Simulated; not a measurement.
Gas-phase electronic energies from the program, PBE0-D4/def2-TZVP geometries. CCSD(T)/CBS adds triple-zeta CCSD(T) − MP2 to the extrapolated MP2 energy (def2 sets, frozen cores). Functionals use def2-TZVPP. B3LYP here is the variant with VWN-RPA as its local correlation; programs differ in this. Each species was taken in one conformer, which may not be the lowest.

`CO[Si](F)(Cl)SC` + `C[SiH](C)[AlH2]` → `CO[SiH](F)SC` + `C[SiH](C)[AlH][Cl]`  (redistribution)

```tsv
level	ΔE (kcal/mol)	difference from CCSD(T)/CBS
PBE-D4	-16.9	1.1
B3LYP-D4	-17.5	0.5
ωB97X-V	-17.3	0.7
ωB97M-V	-17.2	0.8
B2PLYP	-18.6	-0.6
PBE	-17.8	0.2
MP2/def2-TZVPP	-17.9	0.1
SCS-MP2/def2-TZVPP	-18.1	-0.1
CCSD/def2-TZVPP	-18.1	-0.1
MP2/CBS(def2)	-18.1	-0.1
CCSD(T)/CBS	-18.0	0
```

Largest T1 diagnostic among the species: 0.011.

In def2-TZVPP, CCSD(T) changes the Hartree–Fock value by +1.5 kcal/mol (the triples alone add +0.3 kcal/mol) and MP2 changes it by +1.4 kcal/mol. The D4 term adds +1.5 kcal/mol with B3LYP and +0.8 kcal/mol with PBE0; it sums over pairs of atoms, weighted by their polarisabilities, and B3LYP, whose exchange is more repulsive, gets the larger term.

CCSD(T)/CBS has its own doubt, a few kJ/mol and more with outer-core shells, so smaller differences from it don't rank the levels.

Wall-clock times of runs on species here (13 atoms): PBE-D4/def2-TZVPP single point (4 runs), 2.7 to 3.8 s each on 2 to 4 threads, plus one NVIDIA H100 GPU for 2 of the runs; PBE0-D4/def2-TZVP vibrational analysis, 3.6 min on 4 threads. They ran on AMD EPYC 7R13 or Arm Neoverse V1 (where recorded). Some hosts and some GPUs were shared, so the times are rough. The program was a development build.
